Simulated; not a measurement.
The cluster B3N3. Total charge 0; singlet. Geometry PBE0-D4/def2-SVP, basis def2-TZVP.

Cartesian coordinates in Å:
```
B -1.0482 -0.0646 0.2038
B 0.5392 0.1467 -0.8469
B -0.1624 -1.3131 -0.4130
N 0.1880 -0.5845 0.8281
N -0.4264 1.1627 -0.2348
N 0.9099 0.6527 0.4628
```

| run | HOMO (eV) | LUMO (eV) |
| --- | --- | --- |
| A | -7.69 | -3.86 |
| B | -6.79 | -4.51 |
| C | -6.61 | -4.71 |
| D | -6.80 | -4.63 |
| E | -9.00 | -2.77 |

Another isomer (singlet) lies 8.59 eV lower at PBE0-D4/def2-TZVP; other spin states weren't run for this one.

Question: The runs used B97M-V, CAM-B3LYP, PBE, PBE0, r2SCAN. Estimate which is which.

Answer: A PBE0 (25 % exact exchange); B B97M-V (0 % exact exchange); C PBE (0 % exact exchange); D r2SCAN (0 % exact exchange); E CAM-B3LYP (range-separated). Exact exchange lowers occupied and raises empty levels; among semilocal functionals meta-GGAs tend to open the gap a little, and such runs are hard to tell apart. The gap grows from 1.91 eV (PBE) to 6.23 eV (CAM-B3LYP). The restricted singlet is unstable towards broken spin symmetry in Hartree–Fock (as tested in another run); at PBE0-D4/def2-TZVP, B97M-V/def2-TZVP, PBE-D4/def2-TZVP, r2SCAN-D4/def2-TZVP and others this wasn't settled.

Cost: 5 timed runs behind this (inputs of 6 atoms) took 1.4 to 3.9 s of wall time each (median 1.9 s), on 4 threads of Arm Neoverse V1. Of these: PBE-D4/def2-TZVP single point, 1.4 s; PBE0-D4/def2-TZVP single point, 1.5 s; r2SCAN-D4/def2-TZVP single point, 2.5 s; B97M-V/def2-TZVP single point, 3.9 s. Each time covers all that its run computed. The hosts were shared, and the program was a development build.
